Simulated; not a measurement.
Lu70+, configuration 2p1 (not the ground configuration).

Method: Dirac Kohn-Sham, B86b exchange with PBE correlation, spin-unpolarised, spherical densities, point nucleus; open shells fill j = l - 1/2 first; computed with a radial shooting solver on a logarithmic mesh with Libxc functionals.

Energy parts (eV):
| part | energy |
|---|---|
| total | -18791.84 |
| kinetic | 22746.69 |
| electron-nucleus | -41577.38 |
| Hartree | 200.90 |
| exchange-correlation | -162.05 |

Orbitals (lengths in bohr, moments of r in powers of bohr; r(max) is where P^2 peaks):
| orbital | occ. | eigenvalue (eV) | <r^2> | r(max) | <r^4> |
|---|---|---|---|---|---|
| 1s1/2 | 0 | -73719.65 | 0.0004989 | 0.01205 | 6.657e-07 |
| 2p1/2 | 1 | -18634.57 | 0.004702 | 0.04842 | 0.00004408 |
| 2p3/2 | 0 | -17252.47 | 0.005678 | 0.05446 | 0.00006109 |
| 3p1/2 | 0 | -8077.271 | 0.03043 | 0.1548 | 0.001409 |
| 3p3/2 | 0 | -7668.197 | 0.03403 | 0.1649 | 0.001742 |

The highest occupied level is 2p1/2 at -18634.6 eV. The configuration is held as typed, so some empty levels lie below it. The density falls to 0.001 e/bohr^3 at r = 0.27 bohr.

Timing: the calculation behind this took 0.03 s (wall time) on one thread of Arm Neoverse N1. The host was shared, so the time is rough.
